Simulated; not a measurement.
Reactions of CH4BBrS (`CB(S)Br`).

Program: an electronic-structure code. Geometries: PBE0-D4/def2-TZVP. ΔE: electronic, gas phase. CBS: MP2 limit from def2 TZ/QZ plus the TZ coupled-cluster correction, frozen cores. This one scheme is used for every species. Functionals use def2-TZVPP. For Br, Ga, Mg outer-core shells are correlated without core-valence functions, which leaves a few kJ/mol of doubt a bond. Scalar relativity is left out up to krypton. Each species was taken in one conformer, which may not be the lowest. Close contacts that the SMILES don't draw, and that count in the energies: Cl···Al 2.60 Å in `[CH3][Al]([OH])[CH2]Cl`.

```
                                                                 reaction  ωB97M-V (eV)  B2PLYP (eV)  MP2/CBS(def2) (eV)  CCSD(T)/CBS(def2) (eV)
               `CB(S)Br` + `F[CH2][GaH][F]` → `CB(Br)CF` + `[F][GaH][SH]`         -0.50        -0.49               -0.45                   -0.47
                `CB(S)Br` + `CO[Si](N)(F)F` → `CB(N)Br` + `CO[Si](F)(F)S`         -0.40        -0.37               -0.34                   -0.35
               `CB(S)Br` + `C[O][Mg][NH2]` → `COB(C)Br` + `[NH2][Mg][SH]`         -0.92        -0.87               -0.79                   -0.85
                                `CB(S)Br` + `NCNCN` → `NB(S)Br` + `CCNCN`         -1.22        -1.22               -1.26                   -1.22
`CB(S)Br` + `[CH3][Al]([OH])[CH2]Cl` → `CB(S)CCl` + `[CH3][Al]([OH])[Br]`         -1.05        -1.06               -1.07                   -1.05
               `CB(S)Br` + `[OH][AlH][Cl]` → `CB(Cl)Br` + `[OH][AlH][SH]`          0.49         0.50                0.51                    0.50
                         `CB(S)Br` + `[F][GaH2]` → `CBS` + `[F][GaH][Br]`         -0.55        -0.60               -0.50                   -0.54
                            `CB(S)Br` + `CSB(N)F` → `CSB(C)Br` + `NB(F)S`         -0.10        -0.10               -0.13                   -0.12
                      `CB(S)Br` + `CCC(C)(C)S` → `CCB(S)Br` + `CC(C)(C)S`          0.08         0.05                0.07                    0.06
                        `CB(S)Br` + `[SiH3]NBS` → `SB(S)Br` + `CBN[SiH3]`          0.14         0.15                0.12                    0.14
```

Largest T1 diagnostic: 0.014, for `[F][GaH2]`.

Wall-clock times of runs on species here (4 to 18 atoms): PBE0-D4/def2-TZVPP single point (31 runs), 0.9 to 10 s each on 2 to 4 threads, plus one NVIDIA H100 GPU for one of the runs; wB97M-V/def2-TZVPP single point (31 runs), 2.8 to 30 s each on 2 to 4 threads, plus one NVIDIA H100 GPU for one of the runs; PBE0-D4/def2-TZVP relaxation (31 runs), 6.5 s to 1.8 min each on 2 to 4 threads, plus one NVIDIA H100 GPU for 2 of the runs; PBE0-D4/def2-TZVP vibrational analysis (22 runs), 18 s to 5.1 min each on 2 to 4 threads, plus one NVIDIA H100 GPU for one of the runs. They ran on various AMD EPYC, Arm Neoverse and Intel Xeon processors (where recorded). Some hosts and some GPUs were shared with other jobs. The program was a development build.
